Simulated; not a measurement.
A set of 12 reactions (group exchange), with CCSD(T)/CBS values in kJ/mol:

| reaction | ΔE |
| --- | --- |
| `O/C=C(\Cl)[SiH2]O` + `O=CC(O)S` → `O=CC(O)[SiH2]O` + `O/C=C(/S)Cl` | 27.6 |
| `BN[SiH3]` + `CC[SeH]` → `BC(C)[SeH]` + `N[SiH3]` | 141.3 |
| `C[SiH2][GaH][Cl]` + `FCF` → `C[SiH2]C(F)F` + `[Cl][GaH2]` | 50.0 |
| `C[SiH2][Te]B(O)O` + `F/C=C/F` → `C[SiH2]/C(F)=C\F` + `OB(O)[TeH]` | 70.3 |
| `C[CH2][In]([NH2])[SH]` + `CCC(=O)O` → `[NH2][In]([OH])[SH]` + `CCC(=O)CC` | -10.5 |
| `C=C[CH2][SnH3]` + CH₃NH₂ → `N[CH2][SnH3]` + `C=CC` | 13.0 |
| `O[Si](O)(F)[SiH3]` + `NC[SeH]` → `NC([SiH3])[SeH]` + `O[SiH](O)F` | -0.2 |
| `C[CH2][Sn]([OH])([Br])[N](C)C` + CH₄ → `C[CH2][Sn]([CH3])([Br])[N](C)C` + H₂O | 44.7 |
| `B[CH](C)[ZnH]` + `F[C@H]1[SiH2][C@@H]1F` → `B[SiH]1[C@@H](F)[C@@H]1F` + `C[CH2][ZnH]` | 59.9 |
| `BN(C)[SiH2][SiH3]` + `C#CSS` → `C#CS[SiH3]` + `BN(C)[SiH2]S` | -152.3 |
| `C[CH2][In]([NH2])[SH]` + `CC(C)C` → `C[CH2][In]([NH2])[CH](C)C` + CH₃SH | 152.5 |
| `BC(O)OC` + `CBF` → `BCBF` + `COCO` | -20.0 |

Calculated with an electronic-structure code (gas phase, PBE0-D4/def2-TZVP geometries, no zero-point term in ΔE). CCSD(T)/CBS adds triple-zeta CCSD(T) − MP2 to the extrapolated MP2 energy (def2 sets, frozen cores). This one scheme is used for every species. Double bonds are as drawn, so ΔE can hold a change between cis and trans. Functionals use def2-TZVPP. B3LYP here is the variant with VWN-RPA as its local correlation; programs differ in this. def2 core potentials past Kr. For Br, Ga, In, Se, Sn, Te outer-core shells are correlated without core-valence functions, which leaves a few kJ/mol of doubt a bond. Scalar relativity is left out up to krypton. Each species was taken in one conformer, which may not be the lowest. Close contacts that the SMILES don't draw, and that count in the energies: O···B 1.65 Å in `BC(O)OC`.

Give the mean, mean absolute and largest difference (level minus CCSD(T)/CBS, kJ/mol) for: r2SCAN-D4, ωB97X-V, ωB97M-V, PBE, r2SCAN, PBE0, B3LYP, HF/def2-TZVPP, MP2/def2-TZVPP, SCS-MP2/def2-TZVPP, MP2/def2-QZVPP, SCS-MP2/def2-QZVPP, HF/CBS(def2), CCSD/CBS(def2). (Estimate.)

Computed: 
```
             level  mean  mean absolute  largest
         r2SCAN-D4   2.9            6.2     12.0
           ωB97X-V   0.5            4.5      8.4
           ωB97M-V   0.2            3.9     -9.3
               PBE   4.6            9.6     23.2
            r2SCAN   3.0            6.6     13.7
              PBE0   3.9            6.1     13.6
             B3LYP   2.3            7.1     16.4
     HF/def2-TZVPP  -0.4            9.6    -34.3
    MP2/def2-TZVPP   0.4            4.1    -13.0
SCS-MP2/def2-TZVPP  -0.2            2.9     -8.2
    MP2/def2-QZVPP  -0.1            3.9    -12.9
SCS-MP2/def2-QZVPP  -0.7            2.8     -8.6
      HF/CBS(def2)  -0.7            9.6    -35.3
    CCSD/CBS(def2)  -0.7            1.3     -6.9
```

The largest T1 diagnostic in the set is 0.016, for `B[SiH]1[C@@H](F)[C@@H]1F` (customary mark 0.02).

CCSD(T)/CBS is a level of theory with its own doubt, and the functionals carry their triple-zeta basis error, so these figures describe this set and don't rank the functionals.

Wall-clock times of runs on species here (3 to 22 atoms): PBE0-D4/def2-TZVPP single point (47 runs), 0.2 to 7 s each on 2 to 6 threads, plus one NVIDIA H100 GPU for 6 of the runs; B97M-V/def2-TZVPP single point (35 runs), 0.55 to 15 s each on 2 to 6 threads, plus one NVIDIA H100 GPU for 4 of the runs; wB97M-V/def2-TZVPP single point (47 runs), 0.55 to 21 s each on 2 to 6 threads, plus one NVIDIA H100 GPU for 6 of the runs; CCSD(T)/def2-QZVPP single point (9 runs), 1.4 to 49 s each on 2 to 4 threads, plus one NVIDIA H100 GPU for 3 of the runs; PBE0-D4/def2-TZVP relaxation (47 runs), 0.8 s to 2.2 min each on 2 to 6 threads, plus one NVIDIA H100 GPU for 6 of the runs; PBE0-D4/def2-TZVP vibrational analysis (32 runs), 0.8 s to 13 min each on 2 to 4 threads, plus one NVIDIA H100 GPU for one of the runs. They ran on various AMD EPYC, Arm Neoverse and Intel Xeon processors (where recorded). Some hosts and some GPUs were shared with other jobs. The program was a development build.
